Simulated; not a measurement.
Coupled-cluster diagnostics for Si(OMe)2H2 (C2H8O2Si).

Geometry of the singlet (PBE0-D4/def2-SVP):

```xyz
13

Si    0.392    0.872    0.706
O    -0.646   -0.318    1.208
C    -0.306   -1.673    1.321
H     0.641   -1.820    1.875
H    -0.197   -2.152    0.332
H    -1.104   -2.196    1.870
O     0.825    0.715   -0.886
C    -0.053    0.875   -1.967
H    -0.650    1.803   -1.886
H    -0.756    0.027   -2.053
H     0.533    0.929   -2.897
H     1.676    0.796    1.456
H    -0.355    2.141    0.921
```

Correlated methods freeze 9 core orbitals.

Question: Estimate the CCSD(T) correlation energy, the shares of MP2 and (T), T1 and the reference's ⟨S²⟩ for: charge 0, singlet, own geometry in def2-TZVP; and the rough time on 4 threads of Intel Xeon on a shared host.

Answer: 
```json
{"state": "charge 0, singlet, own geometry", "basis": "def2-TZVP", "correlation (eV)": "-27.357", "MP2 share (%)": "91.9", "(T) share (%)": "3.4", "T1": "0.011", "⟨S²⟩ (pure)": "0.00 (0.00)", "wall time": "2.1 min"}
```
Customary marks for T1 are 0.02 (closed shells), 0.045 (open shells) and about 0.05 (3d metals). T1 stays under 0.02 throughout.
